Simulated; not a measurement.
Species: the radon ion Rn48+. Configuration: [Kr] 4d2. Calculated with a radial shooting solver on a logarithmic mesh with Libxc functionals: scalar-relativistic Kohn-Sham, exchange-only LDA, spin-polarised, spherical densities, point nucleus; open shells are filled with parallel spins first (spin-orbit coupling, left out, can overturn this in heavy ions). Some entries of the table are withheld. Estimate them.

| orbital | occ. | eigenvalue (Ry) | <1/r> (bohr^-1) |
|---|---|---|---|
| 1s up | 1 | -7424.051 | 109.4 |
| 1s down | 1 | -7424.041 | 109.4 |
| 2s up | 1 | -1498.144 | 25.74 |
| 2s down | 1 | -1497.935 | 25.74 |
| 2p up | 3 | -1297.580 | 22.19 |
| 2p down | 3 | -1297.399 | 22.19 |
| 3s up | 1 | -496.1939 | 9.643 |
| 3s down | 1 | -496.0432 | 9.645 |
| 3p up | 3 | -439.1807 | 8.633 |
| 3p down | 3 | -439.0187 | 8.635 |
| 3d up | 5 | (1) | 8.069 |
| 3d down | 5 | (2) | 8.069 |
| 4s up | 1 | -229.5183 | (3) |
| 4s down | 1 | -228.9698 | (4) |
| 4p up | 3 | -208.5021 | 4.238 |
| 4p down | 3 | -207.9609 | 4.237 |
| 4d up | 2 | -187.5684 | (5) |
| 4d down | 0 | -187.0260 | (6) |

Answer. 
(1) 3d up eigenvalue (Ry): -386.2439
(2) 3d down eigenvalue (Ry): -386.0446
(3) 4s up <1/r> (bohr^-1): 4.631
(4) 4s down <1/r> (bohr^-1): 4.631
(5) 4d up <1/r> (bohr^-1): 3.963
(6) 4d down <1/r> (bohr^-1): 3.962

Run time: the run behind this took 0.21 s (wall time) on one thread (processor not recorded).
